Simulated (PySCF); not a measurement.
Cards and structures have been mixed up. Pair them.

Structures:
1. `C1=C(CC(CF)=CO1)F`
2. `CCN([SiH3])NC`
3. `C1C2CC3CC1CC(C2)C3` [SMILES of the parent framework; charge +1 and doublet state]
4. `C=[CH][GeH]([Cl])[CH]=C`
5. `[H][Sn]([CH3])([CH3])[O]C(C)C`
6. `O=C(Cl)C(=O)Cl`

Card P (geometry PBE0-D3(BJ)/def2-SVP):
- Rotational constants A, B, C: 1.703, 1.702, 1.681 GHz
- Largest isotropic hyperfine couplings (means over sets of like nuclei) (unrestricted B3LYP/IGLO-III on C, pcH-1 on H): 1H +126.9 (×4), 1H +36.9 (×12), 13C -5.0 (×6), 13C -2.9 (×4) MHz
- Point group: C3v
- Isotropic g value (unrestricted B3LYP/IGLO-III on C, pcH-1 on H, mean-field spin–orbit): 2.00706

Card Q (geometry PBE0-D3(BJ)/def2-SVP):
* Rotational constants A, B, C: 4.946, 1.519, 1.162 GHz
* Static isotropic polarisability (CAM-B3LYP/def2-SVPD): 58.0 au
* HOMO energy (CAM-B3LYP/def2-SVPD): -10.47 eV
* Dipole moment (CAM-B3LYP/def2-SVPD): 0.04 D
* Lowest singlet excitation (TDDFT CAM-B3LYP/def2-SVPD): 3.64 eV (341 nm, f = 0.000)

Card R (geometry PBE0-D3(BJ)/def2-SVP):
- Rotational constants A, B, C: 2.557, 1.554, 1.086 GHz
- Static isotropic polarisability (B3LYP/def2-SVPD): 94.5 au
- Point group: C1
- HOMO energy (B3LYP/def2-SVPD): -7.88 eV
- Lowest singlet excitation (TDDFT B3LYP/def2-SVPD): 5.82 eV (213 nm, f = 0.008)
- Dipole moment (B3LYP/def2-SVPD): 2.57 D
- Strongest line among the 6 lowest singlet transitions (TDDFT B3LYP/def2-SVPD): S6 at 6.68 eV (185 nm, f = 0.215)

Card S (geometry GFN2-xTB):
- Rotational constants A, B, C: 2.828, 2.525, 1.664 GHz
- Static isotropic polarisability (wB97X-D/def2-SVPD): 80.9 au
- Strongest line among the 8 lowest singlet transitions (TDDFT wB97X-D/def2-SVPD): S8 at 7.58 eV (163 nm, f = 0.047)
- Dipole moment (wB97X-D/def2-SVPD): 0.52 D
- 13C chemical shifts (computed TMS as zero) by class (GIAO PBE0/pcSseg-1): 55.9 (1 C), 45.0 (1 C), 20.2 (1 C) ppm

Card T (geometry PBE0-D3(BJ)/def2-SVP):
* Rotational constants A, B, C: 2.710, 0.916, 0.755 GHz
* Static isotropic polarisability (CAM-B3LYP/def2-SVPD): 107.0 au
* Dipole moment (CAM-B3LYP/def2-SVPD): 1.70 D
* Isotropic shieldings of nuclei other than C and H, by class (GIAO KT2/pcSseg-1 (def2-TZVP on Sn)): 230 (1 O) ppm
* 13C chemical shifts (computed TMS as zero) by class (GIAO KT2/pcSseg-1 (def2-TZVP on Sn)): 73.2 (1 C), 29.5 (2 C), -1.9 (2 C) ppm
* Point group: C1

Card U (geometry GFN2-xTB):
* Rotational constants A, B, C: 3.522, 1.011, 0.794 GHz
* Static isotropic polarisability (wB97X-D/def2-SVPD): 71.6 au
* Strongest line among the 8 lowest singlet transitions (TDDFT wB97X-D/def2-SVPD): S8 at 7.80 eV (159 nm, f = 0.467)
* Lowest triplet excitation (Tamm–Dancoff) (TDA wB97X-D/def2-SVPD): 4.02 eV
* Point group: Cs

Species are written as SMILES; each is one conformer at its optimised geometry, gas phase (atoms past krypton carry core potentials, spin–orbit coupling is left out); the electronic structure was computed with PySCF and density fitting. Hyperfine couplings of like nuclei are means over topologically equivalent atoms, whose single values can differ widely in one geometry; on GFN2-xTB geometries they can lie far from the values at a DFT minimum. NMR classes are plain means over equivalent atoms (diastereotopic ones count apart unless rotation or inversion swaps them), as if these changed places fast.

Which card belongs to which structure?

P = 3, Q = 6, R = 4, S = 2, T = 5, U = 1. What ties each card to its structure:
- 1 (card U), C6H6F2O, monoisotopic mass 132.0 u, 9 heavy atoms: point group Cs; an asymmetric top with C = 0.794 GHz; polarisability 71.6 au for 68 electrons.
- 2 (card S), C3H12N2Si, monoisotopic mass 104.1 u, 6 heavy atoms: 3 C in 3 classes; the least shielded carbon (55.9 ppm) is an sp3 carbon bound to nitrogen; an asymmetric top with C = 1.664 GHz; polarisability 80.9 au for 58 electrons; dipole 0.52 D.
- 3 (card P), [C10H16]+, monoisotopic mass 136.1 u, 10 heavy atoms: point group C3v; a symmetric top whose three constants happen to lie close together with C = 1.681 GHz, the highest such constant on the cards; an open shell with its largest isotropic coupling to 1H.
- 4 (card R), C4H7ClGe, monoisotopic mass 163.9 u, 6 heavy atoms: an asymmetric top with C = 1.086 GHz; polarisability 94.5 au for 80 electrons; dipole 2.57 D.
- 5 (card T), C5H14OSn, monoisotopic mass 210.0 u, 7 heavy atoms: 5 C in 3 classes; the least shielded carbon (73.2 ppm) is a carbon bonded to 2 C, O and H; an asymmetric top with C = 0.755 GHz, the lowest such constant on the cards; polarisability 107.0 au for 102 electrons; dipole 1.70 D. NMR values of atoms bound to Sn lack the spin–orbit term that these neighbours bring.
- 6 (card Q), C2Cl2O2, monoisotopic mass 125.9 u, 6 heavy atoms: an asymmetric top with C = 1.162 GHz; polarisability 58.0 au for 62 electrons; a dipole under 0.05 D.

Cost: 12 timed runs behind this (inputs of 6 to 26 atoms) needed 13 s to 5.8 min of wall time each (median 66 s), on one thread of various Arm Neoverse and Intel Xeon processors (where recorded). Of these: PBE0/pcSseg-1 NMR shielding (18 atoms), 36 s; KT2/pcSseg-1 Sn:def2-TZVP NMR shielding (21 atoms), 46 s; TDDFT CAM-B3LYP/def2-SVPD (2 runs, 6 to 21 atoms), 13 to 89 s each; TDDFT B3LYP/def2-SVPD (13 atoms), 54 s; TDDFT wB97X-D/def2-SVPD (2 runs, 15 to 18 atoms), 65 to 66 s each; PBE0-D3(BJ)/def2-SVP geometry optimisation (4 runs, 6 to 26 atoms), 29 s to 3.9 min each. Each time covers all that its run computed. Some hosts were shared with other jobs.
